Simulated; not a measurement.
Calculated with an electronic-structure code (gas phase, PBE0-D4/def2-TZVP geometries, no zero-point term in ΔE). CBS: MP2 limit from def2 TZ/QZ plus the TZ coupled-cluster correction, frozen cores. DFT in def2-TZVPP. B3LYP here is the variant with VWN-RPA as its local correlation; programs differ in this. Each species was taken in one conformer, which may not be the lowest.

Consider the ligand exchange at the Si–C bond: `[SiH3]C1O[SiH2]O1` + `N[SiH](O)Cl` → `N[SiH](Cl)O[SiH3]` + `C1O[SiH2]O1`.

`[SiH3]C1O[SiH2]O1`:

Cartesian coordinates in Å:
```
Si -0.188 -1.128 -1.359
C 0.060 0.534 -0.457
O 1.198 0.489 0.432
Si 0.151 0.786 1.692
O -1.002 0.785 0.490
H 0.979 -1.387 -2.240
H -1.427 -1.062 -2.177
H -0.303 -2.187 -0.326
H 0.158 1.392 -1.134
H 0.344 2.082 2.389
H 0.030 -0.303 2.690
```

`N[SiH](O)Cl`:

```xyz
8

N     0.495   -0.664   -0.877
Si   -0.417    0.016    0.385
O     0.498    1.002    1.309
Cl   -1.945    1.015   -0.565
H     0.071   -0.870   -1.766
H     1.297   -1.245   -0.692
H    -1.028   -0.909    1.357
H     1.029    1.655    0.848
```

`N[SiH](Cl)O[SiH3]`:

Z-matrix (Å, degrees):
```
Si
Cl 1 2.072
O 1 1.620 2 106.3
N 1 1.692 2 114.5 3 -119.7
H 1 1.474 2 105.7 3 120.2
Si 3 1.643 1 142.5 2 16.8
H 4 1.008 1 120.8 2 71.0
H 4 1.007 1 120.0 2 -76.1
H 6 1.482 3 107.3 1 169.2
H 6 1.485 3 110.5 1 49.6
H 6 1.484 3 110.1 1 -71.6
```

`C1O[SiH2]O1`:

```xyz
8

C     0.393   -0.812   -0.617
O     0.640   -0.519    0.760
Si   -0.381    0.787    0.599
O    -0.506    0.243   -0.970
H     1.316   -0.753   -1.203
H    -0.085   -1.790   -0.731
H    -1.629    0.726    1.398
H     0.251    2.118    0.765
```

Is it downhill or uphill in electronic energy at CCSD(T)/CBS, and by how much? (Best estimate.)

Computed: Downhill: ΔE = -1.31 eV.

What do these levels give: B3LYP-D4, ωB97M-V, B2PLYP, PBE, HF/def2-TZVPP, MP2/def2-TZVPP, SCS-MP2/def2-TZVPP, CCSD/def2-TZVPP, CCSD(T)/def2-TZVPP, HF/def2-QZVPP, MP2/def2-QZVPP, SCS-MP2/def2-QZVPP? (An estimate is asked.)

Computed: B3LYP-D4 -1.31, ωB97M-V -1.28, B2PLYP -1.34, PBE -1.13, HF/def2-TZVPP -1.59, MP2/def2-TZVPP -1.35, SCS-MP2/def2-TZVPP -1.39, CCSD/def2-TZVPP -1.36, CCSD(T)/def2-TZVPP -1.32, HF/def2-QZVPP -1.61, MP2/def2-QZVPP -1.35, SCS-MP2/def2-QZVPP -1.39 eV.

Largest T1 diagnostic among the species: 0.013.

In def2-TZVPP, CCSD(T) changes the Hartree–Fock value by +0.27 eV (the triples alone add +0.04 eV) and MP2 changes it by +0.24 eV. From PBE to PBE0 (25 % exact exchange), in def2-TZVPP and without D4, ΔE moves by −0.10 eV.

Wall-clock times of runs on species here (8 to 11 atoms): PBE0-D4/def2-TZVPP single point (4 runs), 2.1 to 4.1 s each on 2 to 4 threads, plus one NVIDIA H100 GPU for one of the runs; B97M-V/def2-TZVPP single point (3 runs), 2.7 to 12 s each on 2 threads, plus one NVIDIA H100 GPU for one of the runs; PBE0-D4/def2-TZVP relaxation (4 runs), 14 to 37 s each on 2 to 4 threads, plus one NVIDIA H100 GPU for one of the runs; CCSD(T)/def2-TZVPP single point (4 runs), 6.5 s to 2.1 min each on 2 to 4 threads, plus one NVIDIA H100 GPU for one of the runs. They ran on AMD EPYC 7R13 or Arm Neoverse V2 (where recorded). Some hosts and some GPUs were shared, so the times are rough. The program was a development build.
